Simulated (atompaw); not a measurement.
# Pm (Z = 61): PAW (atompaw) pseudisation with LDA (PW92), scalar-relativistic reference atom.

* Element: promethium (Pm)
* Generator: atompaw 4.2.0.5
* Type: PAW
* Functional: LDA (PW92)
* Relativity: scalar-relativistic
* Frozen core: [Kr] 4d10 4f4
* Valence charge: 11
* Reference configuration: 5s2 5p6 5d1.5 6s1.5 6p0
* Partial waves: 5s (bound): rc 2.55 bohr; 6s (bound): rc 2.15 bohr; 5p (bound): rc 2.20 bohr; 6p (bound, empty): rc 3.00 bohr; 5d (bound): rc 3.00 bohr; 5d channel at 3.6 Ry: rc 3.00 bohr
* Local potential: bessel scheme, radius 2.35 bohr
* Core correction: smooth core density matched at 2.40 bohr
* Augmentation charge: sinc compensation charge, radius 2.35 bohr; PAW radius 3.00 bohr; waves and projectors: modrrkj vanderbiltortho

All-electron outer shells of the reference configuration (LDA (PW92), scalar-relativistic, ld1.x):

```csv
shell,level (eV),outermost node (bohr),outermost maximum (bohr)
4d,-128.38,0.29,0.60
5s,-44.53,0.70,1.27
5p,-24.67,0.75,1.44
4f,-6.88,–,0.62
6s,-3.82,1.70,3.54
5d,-2.50,0.85,2.09
6p,-1.27,2.04,4.84
```

Question: Does this generation succeed?

Answer: No. atompaw 4.2.0.5 stopped with "atompaw: The overlap operator has at least one negative eigenvalue!": the overlap operator built from these waves and projectors is not positive definite.

Timing: the atompaw run behind this lasted 13 s of wall time on one thread (processor not recorded).
